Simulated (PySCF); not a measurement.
Isomers of C9H14, mass 122.110 u with the commonest isotopes. Level of theory: PBE0-D3(BJ)/def2-SVP geometry optimisation, gas phase (PySCF 2.14.0). One conformer each, none proved a minimum here; rigid rotors.

Task: Order these by radius of gyration √(Σ m r²/M), smallest first.
A. `[C:1]1=[CH:2][CH2:3][CH2:4][CH2:5][CH2:6][CH2:7][CH2:8][CH:9]=1` with C1–C2–C3–C4 -11°, C2–C3–C4–C5 -80°, C3–C4–C5–C6 66°, C4–C5–C6–C7 68°
B. tetramethylcyclopentadiene (`CC1=C(C)C(C)=C(C)C1`)
C. `[CH3:1][CH2:2][CH2:3][C:4]1=[CH:5][CH:6]=[CH:7][CH2:8][CH2:9]1` with C1–C2–C3–C4 64°, C2–C3–C4–C5 -112°, C4–C5–C6–C7 -15°, C6–C7–C8–C9 31°, C7–C8–C9–C4 -45°, C3–C4–C9–C8 -152°
D. `[CH2:1]=[C:2]([CH3:3])[C@@H:4]1[CH2:5][CH:6]=[CH:7][C@H:8]1[CH3:9]` with C1–C2–C4–C5 -126°, C2–C4–C5–C6 -152°, C4–C5–C6–C7 15°, C6–C7–C8–C9 -139°, C2–C4–C8–C7 153°

Result: A (2.054 Å), D (2.103 Å), B (2.157 Å), C (2.214 Å).

Task: Order these by dipole moment, largest first.
A. `[CH3:1][CH2:2][CH2:3][C:4]1=[CH:5][CH:6]=[CH:7][CH2:8][CH2:9]1` with C1–C2–C3–C4 64°, C2–C3–C4–C5 -112°, C4–C5–C6–C7 -15°, C6–C7–C8–C9 31°, C7–C8–C9–C4 -45°, C3–C4–C9–C8 -152°
B. tetramethylcyclopentadiene, `CC1=C(C)C(C)=C(C)C1`
C. `[CH2:1]=[C:2]([CH3:3])[C@@H:4]1[CH2:5][CH:6]=[CH:7][C@H:8]1[CH3:9]` with C1–C2–C4–C5 -126°, C2–C4–C5–C6 -152°, C4–C5–C6–C7 15°, C6–C7–C8–C9 -139°, C2–C4–C8–C7 153°
D. `[CH2:1]=[CH:2][C:3](=[CH2:4])[CH:5]1[CH2:6][CH2:7][CH2:8][CH2:9]1` with C1–C2–C3–C4 -175°, C2–C3–C5–C6 73°, C3–C5–C6–C7 163°, C5–C6–C7–C8 -13°, C6–C7–C8–C9 -14°, C7–C8–C9–C5 36°
E. `[CH2:1]=[CH:2][C@@H:3]1[C@H:4]2[CH2:5][CH2:6][CH2:7][CH2:8][C@@H:9]12` with C1–C2–C3–C4 36°, C2–C3–C4–C5 140°, C3–C4–C5–C6 54°, C4–C5–C6–C7 49°, C5–C6–C7–C8 -65°

Result: E (0.80 D), A (0.65 D), C (0.49 D), D (0.33 D), B (0.17 D).

Task: Order these by rotational constant B, smallest first.
A. `[CH2:1]=[C:2]([CH3:3])[C@@H:4]1[CH2:5][CH:6]=[CH:7][C@H:8]1[CH3:9]` with C1–C2–C4–C5 -126°, C2–C4–C5–C6 -152°, C4–C5–C6–C7 15°, C6–C7–C8–C9 -139°, C2–C4–C8–C7 153°
B. `[CH3:1]/[C:2]1=[CH:3]/[CH2:4][CH2:5]/[CH:6]=[CH:7]\[CH2:8][CH2:9]1` with C2–C3–C4–C5 -75°, C3–C4–C5–C6 98°, C4–C5–C6–C7 -66°, C6–C7–C8–C9 67°
C. `[C:1]1=[CH:2][CH2:3][CH2:4][CH2:5][CH2:6][CH2:7][CH2:8][CH:9]=1` with C1–C2–C3–C4 -11°, C2–C3–C4–C5 -80°, C3–C4–C5–C6 66°, C4–C5–C6–C7 68°
D. `CC1=C(C)C(C)=C(C)C1` (tetramethylcyclopentadiene)
E. `[CH3:1][CH2:2][CH2:3][C:4]1=[CH:5][CH:6]=[CH:7][CH2:8][CH2:9]1` with C1–C2–C3–C4 64°, C2–C3–C4–C5 -112°, C4–C5–C6–C7 -15°, C6–C7–C8–C9 31°, C7–C8–C9–C4 -45°, C3–C4–C9–C8 -152°
F. `[CH2:1]=[CH:2][C:3](=[CH2:4])[CH:5]1[CH2:6][CH2:7][CH2:8][CH2:9]1` with C1–C2–C3–C4 -175°, C2–C3–C5–C6 73°, C3–C5–C6–C7 163°, C5–C6–C7–C8 -13°, C6–C7–C8–C9 -14°, C7–C8–C9–C5 36°
G. `[CH2:1]=[CH:2][C@@H:3]1[C@H:4]2[CH2:5][CH2:6][CH2:7][CH2:8][C@@H:9]12` with C1–C2–C3–C4 36°, C2–C3–C4–C5 140°, C3–C4–C5–C6 54°, C4–C5–C6–C7 49°, C5–C6–C7–C8 -65°

Result: E (1019 MHz), G (1081 MHz), F (1140 MHz), A (1325 MHz), B (1404 MHz), D (1456 MHz), C (1604 MHz).

| SMILES | point group | Ia (u·Å²) | Ib (u·Å²) | Ic (u·Å²) | κ | μa (D) | μb (D) | μc (D) |
| --- | --- | --- | --- | --- | --- | --- | --- | --- |
| CC1=C(C)C(C)=C(C)C1 | C2v | 228.82 | 347.18 | 560.27 | -0.15 | 0.00 | 0.17 | 0.00 |
| CCCC1=CC=CCC1 | C1 | 170.16 | 495.97 | 531.52 | -0.93 | 0.35 | 0.54 | 0.06 |
| C=C(C)[C@@H]1CC=C[C@H]1C | C1 | 215.47 | 381.46 | 483.34 | -0.57 | 0.12 | 0.23 | 0.41 |
| C=CC(=C)C1CCCC1 | C1 | 183.08 | 443.39 | 555.20 | -0.75 | 0.32 | 0.10 | 0.02 |
| C=C[C@@H]1C[C@H]2C[C@@]2(C)C1 | C1 | 157.07 | 443.50 | 527.11 | -0.84 | 0.33 | 0.09 | 0.05 |
| C=C[C@@H]1[C@H]2CCCC[C@@H]12 | C1 | 143.57 | 467.57 | 534.37 | -0.90 | 0.79 | 0.03 | 0.07 |
| C1=CCCCCCCC=1 | C1 | 237.15 | 315.02 | 478.39 | 0.02 | 0.09 | 0.60 | 0.02 |
| C/C1=C/CC/C=C\CC1 | C1 | 208.17 | 360.02 | 513.19 | -0.42 | 0.21 | 0.17 | 0.05 |

Timing: 8 timed runs behind this (PBE0-D3(BJ)/def2-SVP geometry optimisation; inputs of 23 atoms) took 91 s to 4 min of wall time each (median 2.4 min), on one thread of various Arm Neoverse and Intel Xeon processors (where recorded). Some hosts were shared with other jobs.
